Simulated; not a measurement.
Total energies of `FC1=CC(F)(F)CC1`.

Z-matrix (Å, degrees):
```
C
F 1 1.366
F 1 1.370 2 104.7
C 1 1.485 2 112.1 3 120.6
C 1 1.532 2 111.3 3 -120.3
C 4 1.324 1 108.6 2 127.6
H 4 1.080 1 123.7 2 -54.2
C 5 1.534 1 106.0 2 -130.8
H 5 1.089 1 109.8 2 106.8
H 5 1.090 1 108.3 2 -11.3
F 6 1.324 4 125.4 1 178.6
H 8 1.093 5 113.1 1 127.4
H 8 1.094 5 112.9 1 -110.9
```

The species carries charge 0 and has multiplicity 1. All single points use the PBE0-D4/def2-TZVP geometry. Basis def2-TZVPP.

```csv
functional,energy without D4 (Eh),D4 term (kJ/mol)
PBE,-492.73130,-28.4
r2SCAN,-493.02935,-7.2
PBE0,-492.75097,-23.8
B3LYP,-493.26452,-45.3
r2SCANh,-493.00461,-7.5
BHLYP,-493.03409,-31.2
CAM-B3LYP,-493.09309,-23.6
ωB97X-V,-493.11496,–
B2PLYP,-492.93076,–
PBE-QIDH,-492.68337,–
```

Give the same for LDA (SPW92), revPBE, BLYP, B97M-V, r2SCAN0, HSE06 (plane-wave form), LC-ωPBE, ωB97M-V. (An estimate is asked.)

The calculation gave: 
| functional | energy without D4 (Eh) | D4 term (kJ/mol) |
| --- | --- | --- |
| LDA (SPW92) | -489.59495 | – |
| revPBE | -493.10266 | -97.6 |
| BLYP | -493.15018 | -63.8 |
| B97M-V | -493.16579 | – |
| r2SCAN0 | -492.96947 | -8.3 |
| HSE06 (plane-wave form) | -492.72819 | -21.9 |
| LC-ωPBE | -492.97573 | – |
| ωB97M-V | -493.11758 | – |

B3LYP takes the VWN-RPA correlation (the form of Gaussian; ORCA's B3LYP/G). HSE06 is the plane-wave form, built on full-range PBE exchange. The double hybrids freeze the cores in their second-order part.

LC-ωPBE has ω = 0.4 bohr⁻¹.

Wall times of runs on this molecule (13 atoms): LC-wPBE/def2-TZVPP single point, 4.2 s; PBE0-D4/def2-TZVPP single point, 5 s; wB97X-V/def2-TZVPP single point, 13 s; B97M-V/def2-TZVPP single point, 15 s; wB97M-V/def2-TZVPP single point, 19 s; PBE0-D4/def2-TZVP relaxation, 83 s. They ran on 4 threads of Arm Neoverse V1. The hosts were shared, so the times are rough. The program was a development build.
